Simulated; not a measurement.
Species: the barium ion Ba+. Configuration: [Xe] 6s1. Calculated with a radial shooting solver on a logarithmic mesh with Libxc functionals: scalar-relativistic Kohn-Sham, BLYP, spin-polarised, spherical densities, finite nucleus; open shells are filled with parallel spins first (spin-orbit coupling, left out, can overturn this in heavy ions); Fermi nuclear charge, rms radius 4.8378 fm.

Normalised radial functions P(r) = r R(r), r in bohr:

```
   r/bohr * 4d up, o 5p down (the largest magnitude, 1.23, reaches the edge; | marks zero, & curves that meet)
  0.00104                             &
 0.001211                             &
 0.001409                             &
 0.001641                             &
 0.001925                             &
 0.002242                             &
  0.00261                             &
 0.003038                             &
 0.003537                             &
 0.004117                             &
 0.004793                             &
  0.00558                             &
 0.006496                             &
 0.007623                             &
 0.008874                             *o
  0.01033                             *o
  0.01203                             *o
    0.014                             *o
   0.0163                             *o
  0.01898                             * o
  0.02209                             * o
  0.02572                             |* o
  0.03018                             |* o
  0.03513                             |* o
   0.0409                             | * o
  0.04762                             |  *o
  0.05543                             |   &
  0.06453                             |   o*
  0.07513                             |   o  *
  0.08746                             |  o     *
   0.1018                             |o         *
   0.1195                            o|            *
   0.1391                          o  |             *
   0.1619                        o    |              *
   0.1885                       o     |              *
   0.2195                       o     |            *
   0.2555                        o    |        *
   0.2974                          o  |   *
   0.3463                          *  |o
   0.4031                  *          |    o
    0.473           *                 |       o
   0.5507     *                       |        o
   0.6411  *                          |       o
   0.7463  *                          |    o
   0.8689     *                      o|
    1.011         *            o      |
    1.178              *  o           |
    1.371            o      *         |
    1.596           o           *     |
    1.873           o              *  |
     2.18              o            * |
    2.538                 o          *|
    2.955                     o       *
     3.44                        o    *
    4.005                          o  *
    4.662                            o*
    5.427                            o*
    6.318                             &
    7.414                             &
    8.632                             &
    10.05                             &
     11.7                             &
    13.62                             &
```

4d up: eigenvalue -95.103 eV, 1 radial node at r = 0.324 bohr, <r> = 0.801 bohr, 90 % of the charge inside 1.21 bohr. 5p down: eigenvalue -24.039 eV, 3 radial nodes at r = 0.112, 0.334, 0.857 bohr, <r> = 1.91 bohr, 90 % of the charge inside 2.80 bohr.

The run behind this took 0.18 s (wall time) on one thread (processor not recorded).
